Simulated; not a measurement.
Results of a calculation; reference values are marked as such.
All-electron atom: Nb2+ in [Ar] 3d10 4s1.5 4p6 4d3.5 (fractional occupations, a model configuration). Level of theory: Dirac Kohn-Sham, LDA (Slater exchange, VWN5 correlation), spin-unpolarised, spherical densities, finite nucleus; open shells fill j = l - 1/2 first; Fermi nuclear charge, rms radius 4.324 fm (a radial shooting solver on a logarithmic mesh with Libxc functionals).

X-ray form factor f0, the Fourier transform of the density (f0(0) = 39):

sin(theta)/lambda (1/angstrom),f0 (electrons)
0.05,38.432
0.1,36.880
0.15,34.701
0.2,32.279
0.25,29.894
0.3,27.702
0.4,24.078
0.5,21.336
0.6,19.151
0.8,15.521
1,12.425
1.25,9.454
1.5,7.542
2,5.690

Timing: the run behind this took 0.09 s on one thread (processor not recorded).
